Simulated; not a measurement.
C10H18O4RuSn2⁺, that is trans-Ru(SnMe3)2(CO)4 with one electron fewer. Total charge 1; doublet. Geometry PBE-D4/def2-SVP, that of the neutral singlet; atoms count from 1.

Cartesian coordinates in Å:
```
Ru -0.004 -0.001 0.008
Sn -0.867 2.581 -0.299
C -0.109 3.427 -2.165
C -3.048 2.698 -0.324
C -0.134 3.819 1.346
H -0.463 4.472 -2.273
H -0.466 2.835 -3.029
H 0.998 3.422 -2.161
H -3.455 2.101 -1.162
H -3.462 2.309 0.626
H -3.361 3.754 -0.448
H -0.508 3.431 2.314
H 0.973 3.811 1.362
H -0.485 4.862 1.217
Sn 0.866 -2.581 0.301
C 0.009 -3.840 -1.266
C 3.042 -2.706 0.161
C 0.250 -3.396 2.232
H 0.359 -4.884 -1.143
H 0.319 -3.472 -2.263
H -1.096 -3.822 -1.206
H 3.381 -2.339 -0.827
H 3.515 -2.093 0.952
H 3.362 -3.760 0.282
H 0.674 -2.793 3.058
H -0.854 -3.386 2.313
H 0.608 -4.440 2.327
C 1.807 0.664 0.124
O 2.892 1.068 0.193
C -1.817 -0.663 -0.107
O -2.902 -1.067 -0.174
C 0.181 -0.179 -1.908
O 0.291 -0.289 -3.057
C -0.192 0.176 1.924
O -0.306 0.283 3.072
```

In the def2 sets Ru, Sn take a core potential; there is no spin–orbit coupling. Single mean-field runs in def2-TZVP are fitted with def2-universal-jkfit.

Estimate the Mulliken populations of the heavy atoms from the PBE0/def2-TZVP orbitals of the program.


```
atom  charge (e)  spin (α − β)  d electrons
 Ru1       -0.13          0.22         6.93
 Sn2        0.82          0.15            –
  C3       -0.62          0.03            –
  C4       -0.61          0.03            –
  C5       -0.62          0.03            –
Sn15        0.82          0.15            –
 C16       -0.62          0.03            –
 C17       -0.61          0.03            –
 C18       -0.62          0.03            –
 C28        0.07          0.01            –
 O29       -0.04          0.05            –
 C30        0.07          0.01            –
 O31       -0.04          0.05            –
 C32        0.07          0.01            –
 O33       -0.04          0.05            –
 C34        0.07          0.01            –
 O35       -0.04          0.05            –
```
Mulliken values depend strongly on the basis.

Where does the spin sit?

Summed by element: Ru 0.22, Sn 0.31, C 0.25, H 0.04, O 0.19, of 1 unpaired in all. Largest on single atoms: Ru1 0.22, Sn15 0.15, Sn2 0.15.

And the Mayer bond orders between heavy atoms (over 0.3)?

Ru1–Sn2 0.51 (2.74 Å); Ru1–Sn15 0.51 (2.74 Å); Ru1–C28 0.95 (1.93 Å); Ru1–C30 0.95 (1.93 Å); Ru1–C32 0.95 (1.93 Å); Ru1–C34 0.94 (1.93 Å); Sn2–C3 0.91 (2.18 Å); Sn2–C4 0.91 (2.18 Å); Sn2–C5 0.91 (2.19 Å); Sn15–C16 0.91 (2.19 Å); Sn15–C17 0.91 (2.18 Å); Sn15–C18 0.91 (2.18 Å); C28–O29 2.32 (1.16 Å); C30–O31 2.33 (1.16 Å); C32–O33 2.32 (1.16 Å); C34–O35 2.33 (1.16 Å).
